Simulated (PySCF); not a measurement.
## Substituent chemical shifts

Parent skeleton `[F:1][SiH2:2][SiH2:3][PH2:4]`; one hydrogen on atom 2 is replaced by X. Hydrogens on one atom are averaged.

Computational details: PBE0/pcSseg-1 with gauge-including orbitals, structure optimised with GFN2-xTB, in PySCF (non-relativistic Hamiltonian, averaged over atoms made equivalent by symmetry, fast rotation or ring inversion, a single conformation, in vacuum).

Referencing at the same level of theory: $^{19}$F (σref 170.95) against CFCl3; $^{29}$Si (σref 349.16), $^{1}$H (σref 31.72) vs TMS; H3PO4 for $^{31}$P (σref 318.38).

Q: Order these by the shift of H(P4), most shielded first.
A. X = cPr
B. X = tBu
C. X = isopropenyl

A: C (0.92 ppm), B (1.05 ppm), A (1.21 ppm).

Q: Order these by the shift of Si3, most shielded first.
A. X = iPr
B. X = PH2
C. X = allyl
D. X = Ph
E. X = CH2F

A: A (-105.3 ppm), C (-99.5 ppm), D (-96.0 ppm), E (-93.3 ppm), B (-87.9 ppm).

Q: Order these by the shift of Si2, most shielded first.
A. X = Ph
B. X = F
C. X = iPr
D. X = CH2F
E. X = tBu
F. X = isopropenyl

A: A (11.2 ppm), B (15.4 ppm), F (18.5 ppm), D (28.6 ppm), C (32.4 ppm), E (35.8 ppm).

Unscaled 19F shifts against computed CFCl3 carry errors that often reach 10 to 50 ppm. Experimental scales use liquid or dissolved standards, which lie at an offset from isolated H3PO4.

Timing: 9 timed runs behind this (PBE0/pcSseg-1 NMR shielding; inputs of 10 to 22 atoms) took 10 s to 1.7 min of wall time each (median 29 s), on one thread of various Arm Neoverse and Intel Xeon processors. The hosts were shared with other jobs.
